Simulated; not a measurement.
`[CH3][AlH][O][SiH3]` + HBr → `[SiH3][O][AlH][Br]` + CH₄ at 400 K and 1 bar (ligand exchange at the Al–C bond).

Calculated with an electronic-structure code (gas phase, PBE0-D4/def2-TZVP geometries, no zero-point term in ΔE). CBS: MP2 limit from def2 TZ/QZ plus the TZ coupled-cluster correction, frozen cores. This one scheme is used for every species. For Br outer-core shells are correlated without core-valence functions, which leaves a few kJ/mol of doubt a bond. Scalar relativity is left out up to krypton. Each species was taken in one conformer, which may not be the lowest.

```
              species  CCSD(T)/CBS energy (Eh)  H − E (kJ/mol)  S (J/(mol·K))
`[CH3][AlH][O][SiH3]`               -648.63113           225.0          432.3
                  HBr              -2573.91920            27.6          207.2
 `[SiH3][O][AlH][Br]`              -3182.15432           131.5          412.0
                  CH₄                -40.46206           131.3          197.2
```

H − E and S are ideal-gas, rigid-rotor, harmonic terms from PBE0-D4/def2-TZVP, for one conformer and one mirror image of each species. 1 Eh = 2625.50 kJ/mol, R = 8.31446 J/(mol·K).

**Question.** By hand: ΔE, ΔH, ΔS and ΔG.

**Answer.** ΔE = (-3182.15432) + (-40.46206) − (-648.63113) − (-2573.91920) = -0.06605 Eh = -173.4 kJ/mol. Δ(H − E) = 131.5 + 131.3 − 225.0 − 27.6 = 10.2, so ΔH = -163.2 kJ/mol. ΔS = 412.0 + 197.2 − 432.3 − 207.2 = -30.3 J/(mol·K). ΔG = -163.2 − 400 × (-30.3)/1000 = -151.1 kJ/mol.

**Question.** By hand: the equilibrium constant, and the temperature at which ΔG would vanish if ΔH and ΔS stayed fixed.

**Answer.** log₁₀ K = −ΔG/(RT ln 10) = 19.7. ΔG = 0 at ΔH/ΔS = 5386 K, far beyond where these terms or the molecules hold.

ΔH outweighs TΔS. A doubt of 5 kJ/mol in ΔE shifts log₁₀ K by 0.7 here. Other conformers and mirror images would add mixing entropy, several J/(mol·K) or more a flexible species. Modes under 60 cm⁻¹, often nearly free rotors, make the harmonic entropy too high. These are equilibria of isolated gas molecules and say nothing of rates. Largest T1 diagnostic: 0.011 (customary marks: 0.02 for closed shells, 0.045 for open ones).

Wall-clock times of runs on species here (2 to 11 atoms): PBE0-D4/def2-TZVP relaxation (4 runs), 0.85 to 32 s each; PBE0-D4/def2-TZVP vibrational analysis (4 runs), 1.7 s to 3.6 min each. They ran on 2 to 4 threads of AMD EPYC 7R13 or Arm Neoverse V2 (where recorded). Some hosts were shared, and the program was a development build.
